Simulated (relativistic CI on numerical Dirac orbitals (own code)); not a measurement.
**What each ingredient does to the levels of At¹⁹⁺**

Base calculation: Dirac-Coulomb-Breit CI, separate exchange-only KLI orbitals for each configuration, QED by a radiative potential, unscaled Slater integrals.

CI space (outside the closed core [Kr] 4d10): 4f14.5s2.5p4, 4f14.5s.5p5, 4f14.5s2.5p3.5d, 4f14.5p6, 4f14.5s.5p4.5d, 4f13.5s2.5p5, 4f14.5s2.5p3.5f, 4f14.5s.5p4.5f, 4f14.5s2.5p3.5g, 4f14.5s2.5p3.6s, 4f14.5p5.5d, 4f14.5s.5p3.5d2, 4f14.5s.5p4.5g, 4f13.5s2.5p4.5d, 4f14.5s2.5p3.6p, 4f14.5s2.5p2.5d.5f, 4f14.5p5.6s, 4f14.5s.5p4.6s, 4f14.5s2.5p3.6d, 4f14.5s.5p3.5d.6s, 4f14.5s2.5p2.5d2, 4f14.5s2.5p.5d3, 4f14.5s.5p2.5d3, 4f14.5s2.5p.5d2.5f, 4f14.5s.5p2.5d2.5f, 4f14.5p4.5d2, 4f14.5p3.5d3, 4f13.5p5.5d2, 4f14.5p3.5d2.5f, 4f14.5s2.5p2.5d.6s, 4f14.5s2.5p.5d2.6s, 4f14.5s.5p2.5d2.6s, 4f14.5s2.5p.5d.5f.6s, 4f14.5s.5p2.5d.5f.6s, 4f14.5p5.5f, 4f13.5p6.5f, 4f14.5s2.5p2.6s2, 4f14.5s2.5p.5d.6s2, 4f14.5s.5p2.5d.6s2, 4f14.5s2.5p.5f.6s2, 4f14.5s.5p2.5f.6s2. Double excitations out of closed p, d and f shells are left out; levels of such configurations are missing from the list, as are those of other unlisted configurations, and high levels can miss mixing partners. These lack a partner that the ground configuration has and come out too high: 4f13.5s2.5p4.5d, 4f14.5s2.5p3.5g, 4f14.5s.5p4.5g, 4f14.5s2.5p3.6p, 4f14.5s2.5p3.6d.

The lowest level and the first level of each name with at least 55 % of one term (blank where a level has no safe partner in the second run):

| Level | Base (cm⁻¹) | Shift (cm⁻¹) |
| --- | --- | --- |
| 4f14.5s2.5p4 3P_2 | 0 | 0 |
| 4f14.5s2.5p4 1S_0 | 38577 | +1277 |
| 4f14.5s2.5p4 3P_1 | 289412 | +1963 |
| 4f14.5s2.5p4 1D_2 | 309097 | +3592 |
| 4f14.5s2.5p4 3P_0 | 614943 | +7062 |
| 4f14.5s2.5p3.5d 3P°_0 | 646416 | +448 |
| 4f14.5s2.5p3.5d 3G°_5 | 991672 | +2877 |
| 4f13.5s2.5p5 3F_4 | 1055611 |  |
| 4f13.5s2.5p5 3G_5 | 1064920 |  |
| 4f13.5s2.5p5 1D_2 | 1081115 |  |
| 4f13.5s2.5p5 3D_1 | 1127782 |  |

At this charge energies of transitions that change n are usually good to better than 1 %, and those within a shell (Δn = 0) to a few per cent.

(1) One thing was changed in a second run, which moved the levels as shown. Which?
A. Breit term removed
B. QED terms removed
C. only the first 3 configurations

Answers

(1) C. Only the first 3 configurations. With fewer configurations the levels that remain lose their mixing partners.

LS names give the leading component of a level, which can be under half, so a name can repeat, a term be missing and a line seem to break the LS rules.

Run times: of two timed runs behind this, the shorter took 0.22 s of wall time and the longer 19 s, on one thread of Arm Neoverse V2. The hosts were shared with other jobs.
